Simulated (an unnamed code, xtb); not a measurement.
# Two isomers of C4H9BO

Structure I: `B[C@@H]1OC[C@H]1C`, a singlet. Structure II: `B[C@@H]1CO[C@H]1C`, a singlet. Both are isolated molecules in the gas phase, relaxed with PBE-D3(BJ)/def2-SVP; the shapes shown needn't be the lowest conformers.

I (Å):

```yaml
atoms:
  - { symbol: C, position_ang: [-0.2439, 1.1158, 0.2194] }
  - { symbol: C, position_ang: [-1.0401, -0.5574, 1.1292] }
  - { symbol: C, position_ang: [0.4335, -0.1560, 0.8913] }
  - { symbol: C, position_ang: [1.3476, -1.0230, 0.0472] }
  - { symbol: B, position_ang: [0.5839, 2.0636, 1.0969] }
  - { symbol: O, position_ang: [-1.5584, 0.6946, 0.6625] }
  - { symbol: H, position_ang: [0.1882, 2.4107, 2.1923] }
  - { symbol: H, position_ang: [1.7183, 2.3184, 0.7317] }
  - { symbol: H, position_ang: [-0.1380, 1.1132, -0.8869] }
  - { symbol: H, position_ang: [-1.3329, -0.7785, 2.1795] }
  - { symbol: H, position_ang: [-1.3504, -1.4155, 0.4832] }
  - { symbol: H, position_ang: [0.9394, 0.0955, 1.8588] }
  - { symbol: H, position_ang: [0.8504, -1.3178, -0.8991] }
  - { symbol: H, position_ang: [1.6342, -1.9479, 0.5896] }
  - { symbol: H, position_ang: [2.2809, -0.4835, -0.2105] }
```

II (Å):

```xyz
15

C    -0.7187    0.6146   -0.9680
C    -1.5921    0.6054   -2.2451
C    -2.0772    0.5285   -0.2173
C    -2.3183   -0.6273    0.7300
B     0.3886    1.6528   -0.6511
O    -2.7899    0.3942   -1.4738
H     1.0975    2.1015   -1.5357
H     0.6073    1.9855    0.5017
H    -0.1627   -0.3545   -0.8573
H    -1.4065   -0.2119   -2.9776
H    -1.6139    1.5728   -2.8006
H    -2.3526    1.4895    0.2835
H    -3.3871   -0.6756    1.0216
H    -1.7154   -0.5042    1.6535
H    -2.0461   -1.5892    0.2493
```

Energies in hartree; the thermal terms are from GFN2-xTB frequencies at re-optimised GFN2-xTB minima (ideal gas, soft modes damped towards free rotors, one conformer each, 298.15 K, 1 atm) and include the zero-point energy:

|  | I | II |
| --- | --- | --- |
| E, CCSD(T)/def2-SVP | −256.911095 | −256.916954 |
| E, MP2/def2-SVP | −256.818179 | −256.823163 |
| E, MP2/def2-TZVPP | −257.298644 | −257.303194 |
| zero-point energy | 0.122272 | 0.122150 |
| H(298 K) − E | 0.130403 | 0.130325 |
| G(298 K) − E | 0.091454 | 0.091246 |

Problem. Correct the CCSD(T) difference for the basis set by the MP2 change, then work out ΔE, ΔE₀, ΔH and ΔG for I → II in kcal/mol (1 Eh = 627.51 kcal/mol) and the equilibrium ratio [II]/[I].

Solution. 1. Differences II − I: CCSD(T) −0.005859, MP2 in the small set −0.004984, MP2 in the large set −0.004550 Eh.
2. ΔE = −0.005859 + (−0.004550 − (−0.004984)) = −0.005425 Eh = −3.40 kcal/mol.
3. ΔE₀ = ΔE + ΔZPE = −0.005425 + (−0.000122) Eh = −3.48 kcal/mol.
4. ΔH = ΔE + (−0.000078) Eh = −3.45 kcal/mol.
5. ΔG = ΔE + (−0.000208) Eh = −3.53 kcal/mol, so ΔS = (ΔH − ΔG)/T = +1.1 J/(mol K).
6. kT = 0.9442 mEh, so K = [II]/[I] = exp(−ΔG/kT) = exp(+5.97) ≈ 390.

Structure II is favoured at this temperature. An error of 1 kcal/mol in ΔG would change K by a factor of 5.4. Mirror images and further conformers aren't counted.

As drawn, both hold the same kinds of bond in the same numbers.

Other levels gave ΔE = −1.9 (GFN2-xTB); −2.1 (HF/STO-3G, GFN2-xTB geometries); −3.1 (r2SCAN-D4/def2-SVP, GFN2-xTB geometries); −2.1 (PBE-D3(BJ)/def2-SVP); −7.7 (HF/def2-SVP); −3.1 (MP2/def2-SVP); −3.7 (CCSD(T)/def2-SVP) kcal/mol. The correlated steps freeze 6 core orbitals. Programs: unnamed code, xtb 6.7.1.

Wall times with 15 atoms in the input: unnamed code (10 runs), 0.22 to 41 s each. They ran on 2 threads of Arm Neoverse V2. The hosts were shared, so the times are rough. The unnamed code was a development build.
